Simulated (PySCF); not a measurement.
C6H7S2 (doublet state).
SMILES with atom numbers: `[CH3:1][C:2]#[C:3][C@@H:4]1[CH2:5][C:6]([SH:7])[S:8]1` (hydrogens: H9, H10, H11 on C1; H12 on C4; H13, H14 on C5; H15 on S7)

Cartesian coordinates in Å at the GFN2-xTB level; atoms count from 1:
```
atom  x, y, z in Å
C1     3.322   -0.305   -0.506
C2     1.921   -0.431   -0.183
C3     0.758   -0.578    0.078
C4    -0.640   -0.664    0.376
C5    -1.599   -0.344   -0.783
C6    -2.386    0.655    0.004
S7    -3.277    1.969   -0.707
S8    -1.287    0.772    1.380
H9     3.630    0.737   -0.415
H10    3.921   -0.912    0.173
H11    3.497   -0.637   -1.529
H12   -0.883   -1.587    0.906
H13   -2.187   -1.195   -1.137
H14   -1.066    0.081   -1.639
H15   -3.729    2.448    0.453
```

The hyperfine couplings belong to this conformer and change with its torsions.

Method: UKS B3LYP, pcH-1 on C H S, non-relativistic, mean-field spin-orbit, GIAO in PySCF. The structure is a single GFN2-xTB conformer in the gas phase; no vibrational or solvent corrections. The geometry wasn't refined by DFT: couplings that depend on bond lengths, twists or pyramidal angles can differ widely from those at the functional's own minimum. The SCF solution wasn't tested for stability.

(1) Where do the isotropic ENDOR lines of H14, H13 and H15 fall at 1205.6 mT, to first order?

(2) Which pairs are centred on the nuclear Larmor frequency, and which on half the coupling?

(3) At what field would the lower line of H14 fall to zero frequency?

Answers

(1) For S = 1/2 in fast tumbling each set of equivalent nuclei gives two lines, ν± = |νn ± a/2| to first order, with νn = g_N μN B/h and μN/h = 7.62259 MHz/T.

```json
{"nuclei": "H14", "isotope": "1H", "g_N": "5.5857", "νn (MHz)": "51.33", "a_iso (MHz)": "78.79", "lower line (MHz)": "11.93", "upper line (MHz)": "90.73"}
{"nuclei": "H13", "isotope": "1H", "g_N": "5.5857", "νn (MHz)": "51.33", "a_iso (MHz)": "62.61", "lower line (MHz)": "20.03", "upper line (MHz)": "82.64"}
{"nuclei": "H15", "isotope": "1H", "g_N": "5.5857", "νn (MHz)": "51.33", "a_iso (MHz)": "20.28", "lower line (MHz)": "41.19", "upper line (MHz)": "61.47"}
```

(2) Centred on νn, since |a| < 2νn: H14, H13 and H15. No pair has |a| > 2νn.

(3) Where νn = |a|/2, that is B = 39.40 MHz/(5.5857 × 7.62259 MHz/T) = 925 mT, as far as first order holds there.

The run took 2.9 min of wall time (grids of density and orbitals included) on Arm Neoverse N1, one thread (shared host), and the process peaked at 1.1 GiB of memory.
